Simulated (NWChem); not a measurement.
```
                SMILES    formula       geometry optimised at
-  -------------------  ---------  --------------------------
A  [CH3][Al]([OH])[Cl]   CH4AlClO  B3LYP/6-31G* (spherical d)
B        COB([SiH3])Cl  CH6BClOSi         PBE-D3(BJ)/def2-SVP
C         [OH][Zn][SH]     ZnH2SO               PBE0/def2-SVP
D            C[SiH2]Cl    CH5ClSi         PBE-D3(BJ)/def2-SVP
```

Task: Rank by dipole moment, lowest first, as NWChem gives it at PBE/6-31G*. Flexible species stand in one conformer each, which need not be the lowest.

Result: A (1.05 D), C (1.80 D), D (2.26 D), B (2.75 D)
